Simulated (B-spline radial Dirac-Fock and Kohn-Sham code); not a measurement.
**Scattering functions of Cu⁸⁺**

System: the Cu⁸⁺ ion, configuration [Ar] 3d3.

Model: Dirac-Fock orbitals of the configuration average with a finite nucleus. Program: a radial B-spline solver. f₀ is the Fourier transform of the spherical electron density, S the Waller-Hartree incoherent function, and s = sin θ/λ. The electron scattering factor follows from the Mott-Bethe formula f_e = 0.023934 Å⁻¹·(Z − f₀)/s².

| s (Å⁻¹) | f₀ | S | f_e (Å) |
| --- | --- | --- | --- |
| 0 | 21.000 | 0.000 | – |
| 0.09 | 20.633 | 0.370 | 24.724 |
| 0.1 | 20.548 | 0.454 | 20.229 |
| 0.12 | 20.354 | 0.646 | 14.370 |
| 0.14 | 20.129 | 0.868 | 10.832 |
| 0.16 | 19.875 | 1.116 | 8.531 |
| 0.19 | 19.442 | 1.533 | 6.337 |
| 0.22 | 18.956 | 1.994 | 4.967 |
| 0.26 | 18.238 | 2.660 | 3.810 |
| 0.31 | 17.256 | 3.544 | 2.925 |
| 0.36 | 16.219 | 4.450 | 2.360 |
| 0.43 | 14.744 | 5.699 | 1.845 |
| 0.5 | 13.318 | 6.877 | 1.501 |
| 0.59 | 11.656 | 8.245 | 1.193 |
| 0.69 | 10.109 | 9.563 | 0.950 |
| 0.81 | 8.690 | 10.882 | 0.741 |
| 0.95 | 7.543 | 12.119 | 0.569 |
| 1.11 | 6.682 | 13.233 | 0.434 |
| 1.3 | 5.976 | 14.280 | 0.326 |
| 1.53 | 5.273 | 15.310 | 0.243 |
| 1.79 | 4.515 | 16.271 | 0.183 |
| 2.11 | 3.641 | 17.216 | 0.136 |
| 2.47 | 2.829 | 18.006 | 0.103 |

f₀ starts at the number of electrons, 21, and has fallen to half at s ≈ 0.66 Å⁻¹. The sum of ⟨r²⟩ over the electrons is 6.243 bohr². For an ion f_e diverges as s goes to zero, because of the net charge.

Values without a named source are computed, but for edge energies of neutral atoms, which are taken from tables.
